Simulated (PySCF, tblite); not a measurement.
C₄H₁₀O₂SSi₂.
Structure used (GFN2-xTB), in Å, numbered top down from 1:
```xyz
19
C4H10O2SSi2 angstrom
C      2.647   -1.172   -0.381
C      1.508   -0.610   -0.021
Si     0.810    1.128   -0.331
O      0.684    1.526   -1.896
C     -0.789    0.817    0.630
Si    -2.152    0.032   -0.493
C     -0.404   -0.151    1.728
S      0.269   -1.604    0.850
O     -0.781   -1.826   -0.183
H      3.389   -0.620   -0.936
H      2.891   -2.197   -0.145
H      1.717    2.146    0.187
H      0.053    1.083   -2.460
H     -1.201    1.719    1.081
H     -3.037   -0.843    0.266
H     -2.984    1.235   -0.773
H     -1.751   -0.374   -1.841
H      0.377    0.214    2.396
H     -1.257   -0.493    2.315
```

Theory: PBE0/pcSseg-1 in PySCF (dipole) on a GFN2-xTB geometry, gas phase.

Masses are those of the commonest isotopes; rigid-rotor values at the optimised geometry. The values belong to one conformer with, in the numbering `[CH2:1]=[C:2]1[Si@@H:3]([OH:4])[C@@H:5]([SiH3:6])[CH2:7][S@:8]1=[O:9]`, C2–Si3–O4–H 68°, C1–C2–Si3–O4 58°, C2–Si3–C5–Si6 -87°, Si3–C5–C7–S8 -58°, C5–C7–S8–O9 -48°.

(1) Give the principal moments of inertia and the rotational constants in MHz.

(2) Classify the top.

(3) What does the inertial defect say?

(4) Give the other two planar moments, Paa and Pbb, and the rms extents of the mass along the axes.

(5) List the rotational levels J(Ka,Kc) to J = 4 (MHz).

(6) Predict some low-J microwave lines.

(7) Estimate the classical rotational partition function at 100 K, 200 K and 500 K.

Answers

(1) Ia = 402.21, Ib = 438.32, Ic = 639.35 u·Å²; 505379 MHz·u·Å²/I gives A = 1256, B = 1153, C = 790.5 MHz.

(2) An asymmetric top; Ray's κ = 0.556.

(3) Not planar: Δ = Ic − Ia − Ib = -201.18 u·Å². For a rigid frame Δ = −2 Σ m c², so Σ m c² = 100.59 u·Å² lies off the ab plane: 20.78 from hydrogen and 79.81 from heavier atoms. The atom farthest from that plane is 2.31 Å away.

(4) Paa = Σ m a² = (Ib + Ic − Ia)/2 = 337.73 and Pbb = Σ m b² = (Ia + Ic − Ib)/2 = 301.62 u·Å². With the mass M = 177.99 u, the rms extents √(P/M) along a, b and c are 1.38, 1.30, 0.75 Å.

(5) Above 0(0,0):
J = 1: 1(0,1) 1943, 1(1,1) 2047, 1(1,0) 2409
J = 2: 2(0,2) 5552, 2(1,2) 5571, 2(1,1) 6659, 2(2,1) 6969, 2(2,0) 7248
J = 3: 3(0,3) 10715, 3(1,3) 10717, 3(1,2) 12708, 3(2,2) 12800, 3(2,1) 13746, 3(3,1) 14364, 3(3,0) 14549
J = 4: 4(0,4) 17451, 4(1,4) 17451, 4(1,3) 20307, 4(2,3) 20323, 4(2,2) 22199, 4(3,2) 22453, 4(3,1) 23222, 4(4,1) 24242, 4(4,0) 24349
Those of J = 1 are B + C, A + C and A + B.

(6) The dipole components are |μa| = 2.72 D, |μb| = 1.09 D, |μc| = 2.16 D. The squared components, which scale the intensities, stand as 1.00 : 0.16 : 0.63 (a : b : c). Some lines, for components of 0.1 D or more:

```json
{"type": "a", "branch": "R", "J(Ka,Kc)": "1(0,1) ← 0(0,0)", "MHz": "1943", "lower level (cm⁻¹)": "0.000"}
{"type": "b", "branch": "Q", "J(Ka,Kc)": "5(3,3) ← 5(2,4)", "MHz": "2868", "lower level (cm⁻¹)": "0.983"}
{"type": "a", "branch": "R", "J(Ka,Kc)": "2(1,2) ← 1(1,1)", "MHz": "3524", "lower level (cm⁻¹)": "0.068"}
{"type": "c", "branch": "R", "J(Ka,Kc)": "2(2,1) ← 1(1,1)", "MHz": "4922", "lower level (cm⁻¹)": "0.068"}
{"type": "b", "branch": "R", "J(Ka,Kc)": "3(1,2) ← 2(2,1)", "MHz": "5738", "lower level (cm⁻¹)": "0.232"}
{"type": "b", "branch": "R", "J(Ka,Kc)": "4(0,4) ← 3(1,3)", "MHz": "6734", "lower level (cm⁻¹)": "0.357"}
{"type": "b", "branch": "R", "J(Ka,Kc)": "4(2,3) ← 3(1,2)", "MHz": "7615", "lower level (cm⁻¹)": "0.424"}
{"type": "a", "branch": "R", "J(Ka,Kc)": "5(1,5) ← 4(1,4)", "MHz": "8316", "lower level (cm⁻¹)": "0.582"}
{"type": "b", "branch": "R", "J(Ka,Kc)": "5(1,5) ← 4(0,4)", "MHz": "8316", "lower level (cm⁻¹)": "0.582"}
{"type": "c", "branch": "R", "J(Ka,Kc)": "4(3,1) ← 3(2,1)", "MHz": "9477", "lower level (cm⁻¹)": "0.459"}
{"type": "c", "branch": "R", "J(Ka,Kc)": "4(2,2) ← 3(1,2)", "MHz": "9491", "lower level (cm⁻¹)": "0.424"}
{"type": "c", "branch": "R", "J(Ka,Kc)": "4(1,3) ← 3(0,3)", "MHz": "9592", "lower level (cm⁻¹)": "0.357"}
{"type": "a", "branch": "R", "J(Ka,Kc)": "5(4,1) ← 4(4,0)", "MHz": "10770", "lower level (cm⁻¹)": "0.812"}
{"type": "b", "branch": "R", "J(Ka,Kc)": "5(4,2) ← 4(3,1)", "MHz": "11321", "lower level (cm⁻¹)": "0.775"}
{"type": "b", "branch": "R", "J(Ka,Kc)": "4(2,2) ← 3(1,3)", "MHz": "11482", "lower level (cm⁻¹)": "0.357"}
{"type": "c", "branch": "R", "J(Ka,Kc)": "5(1,4) ← 4(0,4)", "MHz": "12003", "lower level (cm⁻¹)": "0.582"}
{"type": "c", "branch": "R", "J(Ka,Kc)": "5(4,2) ← 4(3,2)", "MHz": "12090", "lower level (cm⁻¹)": "0.749"}
```

(7) Point group C1, symmetry number σ = 1; q = (√π/σ)·√((kT/h)³/(ABC)), k/h = 20836.6 MHz/K: 158000 at 100 K, 446000 at 200 K, 1760000 at 500 K.

Its GFN2-xTB frequencies are all real (lowest 38 cm⁻¹). No vibrational averaging or centrifugal distortion is included, and the geometry carries the error of its method. A rigid rotor knows nothing of internal rotation, which can split or shift real lines.

Wall time with 19 atoms in the input: PBE0/pcSseg-1 NMR shielding in PySCF, 84 s, on one thread of Intel Xeon at 2.7 GHz. The hosts were shared with other jobs.
